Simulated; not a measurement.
Reaction (formal exchange of groups at the Al–C bond): `F/C=[C](/[AlH2])[SiH3]` + `CBO` → `OB[CH2][AlH2]` + `F/C=C/[SiH3]`

Calculated with an electronic-structure code (gas phase, PBE0-D4/def2-TZVP geometries, no zero-point term in ΔE). CCSD(T)/CBS is the MP2 limit (def2-TZVPP, def2-QZVPP) plus CCSD(T) − MP2 in def2-TZVPP, frozen cores. Double bonds are as drawn, so ΔE can hold a change between cis and trans. Functionals use def2-TZVPP. B3LYP here is the variant with VWN-RPA as its local correlation; programs differ in this. One conformer a species, not always the lowest.

```
             level  ΔE (kcal/mol)
      CAM-B3LYP-D4            2.3
            B2PLYP            2.4
               PBE            1.7
              PBE0            1.6
             B3LYP            1.8
    MP2/def2-TZVPP            3.0
SCS-MP2/def2-QZVPP            2.7
     MP2/CBS(def2)            2.8
```

(1) What does CCSD(T)/CBS give? (Estimate.)

Largest T1 diagnostic among the species: 0.013.

## Answers

(1) Computed: +2.3 kcal/mol. The listed levels differ from it by 0.0, 0.1, -0.6, -0.7, -0.5, 0.7, 0.4, 0.5 kcal/mol.

At CCSD(T), def2-SVP lies +1.7 kcal/mol from the extrapolated value and def2-TZVPP +0.2 kcal/mol. Leaving LDA and LC-ωPBE aside and taking each functional with its dispersion term where it has one, the values, not all of them listed here, spread over 0.8 kcal/mol, from HSE06-D4 to BLYP-D4.

CCSD(T)/CBS has its own doubt, a few kJ/mol and more with outer-core shells, so smaller differences from it don't rank the levels.

Wall times of runs on species here (8 to 11 atoms): HSE06-D4/def2-TZVPP single point, 1.4 s on 2 threads; LC-wPBE/def2-TZVPP single point (3 runs), 2.5 to 3.6 s each on 2 to 4 threads; MP2/def2-QZVPP single point (4 runs), 9 to 27 s each on 2 to 4 threads; PBE0-D4/def2-TZVP vibrational analysis (4 runs), 39 s to 2.7 min each on 2 to 4 threads. They ran on Arm Neoverse V1 or Intel Xeon Platinum 8375C (where recorded). Some hosts were shared with other jobs. The program was a development build.
